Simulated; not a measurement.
Calculated with an electronic-structure code (gas phase, PBE0-D4/def2-TZVP geometries, no zero-point term in ΔE). CBS: MP2 limit from def2 TZ/QZ plus the TZ coupled-cluster correction, frozen cores. Functionals use def2-TZVPP. B3LYP here is the variant with VWN-RPA as its local correlation; programs differ in this. For Ti outer-core shells are correlated without core-valence functions, which leaves a few kJ/mol of doubt a bond. Scalar relativity is left out up to krypton. Each species was taken in one conformer, which may not be the lowest.

Reaction (substitution at a C–N bond): `CC(C)[NH][Ti]([Cl])([Cl])[Cl]` + `BNC(C)C` → `BN(C(C)C)C(C)C` + `[NH2][Ti]([Cl])([Cl])[Cl]`

`CC(C)[NH][Ti]([Cl])([Cl])[Cl]`:

```xyz
16

C    -0.363   -1.488    0.267
C     0.645   -0.529   -0.338
C     1.804   -0.259    0.610
N     0.006    0.726   -0.715
Ti   -1.612    1.519   -0.392
Cl   -3.215    0.317   -1.295
Cl   -1.913    1.622    1.783
Cl   -1.487    3.511   -1.287
H     0.124   -2.434    0.508
H    -0.781   -1.081    1.192
H    -1.182   -1.691   -0.425
H     1.040   -0.982   -1.257
H     1.437    0.191    1.536
H     2.319   -1.190    0.857
H     2.533    0.422    0.164
H     0.646    1.346   -1.207
```

`BNC(C)C`:

```xyz
15

B    -0.572   -1.852    1.218
N    -0.676   -0.617    0.606
C     0.336    0.066   -0.181
C    -0.149    0.291   -1.605
C     0.745    1.372    0.481
H     0.452   -2.467    1.114
H    -1.508   -2.273    1.836
H    -1.536   -0.093    0.689
H     1.200   -0.605   -0.204
H     0.622    0.776   -2.207
H    -0.415   -0.656   -2.078
H    -1.034    0.936   -1.614
H     1.116    1.194    1.492
H     1.528    1.872   -0.093
H    -0.108    2.056    0.547
```

`BN(C(C)C)C(C)C`:

Cartesian coordinates in Å:
```
B 1.005 -1.537 0.947
N 0.420 -0.526 0.204
C 0.900 -0.189 -1.138
C 1.456 1.226 -1.210
C -0.159 -0.433 -2.205
C -0.712 0.267 0.707
C -1.937 -0.601 0.947
C -0.331 1.054 1.951
H 1.924 -2.146 0.477
H 0.593 -1.794 2.042
H 1.725 -0.881 -1.324
H 0.682 1.979 -1.038
H 1.879 1.414 -2.199
H 2.243 1.370 -0.467
H -1.019 0.231 -2.087
H 0.260 -0.252 -3.197
H -0.515 -1.464 -2.166
H -0.967 0.988 -0.073
H -2.785 0.011 1.262
H -1.738 -1.337 1.729
H -2.218 -1.138 0.038
H 0.532 1.694 1.758
H -0.077 0.378 2.770
H -1.163 1.685 2.275
```

`[NH2][Ti]([Cl])([Cl])[Cl]`:

Cartesian coordinates in Å:
```
N 0.373 -0.893 0.667
Ti -0.216 0.487 -0.395
Cl -2.311 0.093 -0.856
Cl -0.048 2.373 0.709
Cl 1.085 0.553 -2.146
H 1.337 -1.192 0.727
H -0.220 -1.420 1.295
```

| level | ΔE (kJ/mol) | difference from CCSD(T)/CBS |
| --- | --- | --- |
| CAM-B3LYP-D4 | 20.2 | -1.7 |
| ωB97M-V | 15.8 | -6.1 |
| r2SCAN | 21.4 | -0.5 |
| B3LYP | 26.1 | 4.2 |
| CAM-B3LYP | 22.5 | 0.6 |
| MP2/def2-SVP | 40.7 | 18.8 |
| HF/def2-TZVPP | 27.5 | 5.6 |
| CCSD(T)/def2-TZVPP | 20.3 | -1.6 |
| MP2/def2-QZVPP | 25.1 | 3.2 |
| SCS-MP2/def2-QZVPP | 25.5 | 3.6 |
| CCSD(T)/CBS | 21.9 | 0 |

Largest T1 diagnostic among the species: 0.025, so the coupled-cluster value is less sure than usual.

The D4 term adds −4.4 kJ/mol with B3LYP and −2.6 kJ/mol with PBE0; it sums over pairs of atoms, weighted by their polarisabilities, and B3LYP, whose exchange is more repulsive, gets the larger term. From BLYP to BHLYP (50 % exact exchange), in def2-TZVPP and without D4, ΔE moves by −3.3 kJ/mol. Leaving LDA and LC-ωPBE aside and taking each functional with its dispersion term where it has one, the values, not all of them listed here, spread over 10.4 kJ/mol, from ωB97M-V to B2PLYP. LDA lies −8.8 kJ/mol from PBE without D4.

CCSD(T)/CBS has its own doubt, a few kJ/mol and more with outer-core shells, so smaller differences from it don't rank the levels.

Wall-clock times of runs on species here (7 to 24 atoms): LC-wPBE/def2-TZVPP single point (3 runs), 2.5 to 20 s each on 4 to 5 threads, plus one NVIDIA H100 GPU for 2 of the runs; CAM-B3LYP-D4/def2-TZVPP single point (4 runs), 3 to 16 s each on 4 to 5 threads, plus one NVIDIA H100 GPU for 2 of the runs; CCSD(T)/def2-SVP single point (4 runs), 6 to 13 s each on 4 to 5 threads, plus one NVIDIA H100 GPU for 2 of the runs; wB97M-V/def2-TZVPP single point (4 runs), 6 to 22 s each on 4 to 5 threads, plus one NVIDIA H100 GPU for 2 of the runs; PBE0-D4/def2-TZVP relaxation (4 runs), 10 to 73 s each on 4 to 5 threads, plus one NVIDIA H100 GPU for 2 of the runs; PBE0-D4/def2-TZVP vibrational analysis (3 runs), 2.3 to 4.6 min each on 4 to 5 threads, plus one NVIDIA H100 GPU for one of the runs. They ran on AMD EPYC 7R13 or Arm Neoverse V2 (where recorded). Some hosts and some GPUs were shared with other jobs. The program was a development build.
